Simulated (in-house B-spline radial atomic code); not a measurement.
# Binding energies in neutral actinium

NIST's tabulated ground configuration is [Rn] 6d1 7s2; each binding energy is the energy of the ion with one electron taken from that subshell, relaxed, less that of the parent. Computed with a radial B-spline atomic code at the basis-set limit: Dirac-Hartree-Fock, average of configuration, Fermi nucleus of rms radius 5.66974 fm. Energies include first-order Breit, QED and recoil terms.

| subshell | X-ray name | binding energy (eV) | -ε (eV) | relaxation (eV) |
| --- | --- | --- | --- | --- |
| 1s | K | 106759 | 107516.5 | 102.4 |
| 2s | L1 | 19859.5 | 20009.9 | 61.5 |
| 2p1/2 | L2 | 19089.3 | 19244.8 | 67.1 |
| 2p3/2 | L3 | 15877.5 | 15990.9 | 61.6 |
| 3s | M1 | 5016.6 | 5070.1 | 34.8 |
| 3p1/2 | M2 | 4670 | 4724.1 | 36.3 |
| 3p3/2 | M3 | 3929.8 | 3973.0 | 33.3 |
| 4s | N1 | 1283.4 | 1303.8 | 16.1 |
| 4p1/2 | N2 | 1128.4 | 1148.6 | 16.2 |
| 4p3/2 | N3 | 937.2 | 953.7 | 14.6 |
| 4f5/2 | N6 | 323.9 | 338.5 | 14.9 |
| 4f7/2 | N7 | 315.3 | 329.4 | 14.7 |
| 5s | O1 | 286 | 293.4 | 6.6 |
| 5p1/2 | O2 | 225.5 | 232.5 | 6.3 |
| 5p3/2 | O3 | 183 | 188.9 | 5.7 |
| 6s | P1 | 48.07 | 50.38 | 2.17 |
| 6p1/2 | P2 | 29.22 | 31.30 | 2.00 |
| 6p3/2 | P3 | 22.2 | 23.85 | 1.64 |
| 7s | - | 4.93 | 5.19 | 0.24 |
| 6d | - | 4.28 | 4.77 | 0.52 |

Relaxation = -ε minus the binding energy without Breit, QED and recoil terms.

Emission lines follow as differences of binding energies, with λ = 12398.42 eV·Å / E:

| line | holes | energy (eV) | wavelength (Å) |
| --- | --- | --- | --- |
| K-L3 | 1s → 2p3/2 | 90881.3 | 0.13642 |
| K-L2 | 1s → 2p1/2 | 87669.5 | 0.14142 |
| K-M3 | 1s → 3p3/2 | 102829.0 | 0.12057 |
| L1-M3 | 2s → 3p3/2 | 15929.7 | 0.77832 |
| L3-M1 | 2p3/2 → 3s | 10860.9 | 1.1416 |

Task: What screening constant σ does Moseley's law, E = (3/4)·13.6057 eV·(Z - σ)², need for K-L3?

Result: σ = -5.37.

Moseley's non-relativistic formula needs a falling, then negative, screening constant for heavy elements, because relativity binds the 1s electron more strongly than the formula allows.

Task: What does it cost to remove both a 2p1/2 and a 6d electron?

Result: 19102 eV, which is 8.106 eV more than the two single binding energies together.

Task: What does it cost to remove both a 3p3/2 and a 4s electron?

Result: 5259.3 eV, which is 46.13 eV more than the two single binding energies together.

Task: What does it cost to remove both a 3s and a 5p3/2 electron?

Result: 5221.6 eV, which is 22.02 eV more than the two single binding energies together.

Timing: 40 timed runs behind this took 2.7 to 4.1 s of wall time each (median 3.3 s), on one thread (processor not recorded).
